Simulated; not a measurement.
Charge is removed step by step from the 6p3/2 level of neutral californium, starting from [Hg] 5f10 6p(1/2: 2, 3/2: 4) 7s2. Method: Dirac Kohn-Sham, PBE, spin-unpolarised, spherical densities, point nucleus; open shells fill j = l - 1/2 first; computed with a radial shooting solver on a logarithmic mesh with Libxc functionals.

removed (e)  E - E(0) (eV)  eigenvalue (eV)  E minus straight line (eV)
0                    0.000          -21.159                       0.000
0.125                2.716          -22.305                      -0.530
0.25                 5.578          -23.482                      -0.916
0.375                8.588          -24.685                      -1.152
0.5                 11.750          -25.912                      -1.237
0.625               15.067          -27.162                      -1.166
0.75                18.541          -28.433                      -0.938
0.875               22.176          -29.723                      -0.550
1                   25.973          -31.032                       0.000

Removing the whole electron costs 25.973 eV by Delta-SCF, against 21.159 eV from minus the eigenvalue at the starting occupation. Slater's transition state (half an electron removed) gives 25.912 eV. Integrating minus the eigenvalue over the occupation (Janak's theorem) gives 25.973 eV. The mean slope of the eigenvalue, de/dn, is 9.87 eV per electron.

Time and hardware: 9 timed runs behind this took 0.24 to 0.3 s of wall time each (median 0.26 s), on one thread (processor not recorded).
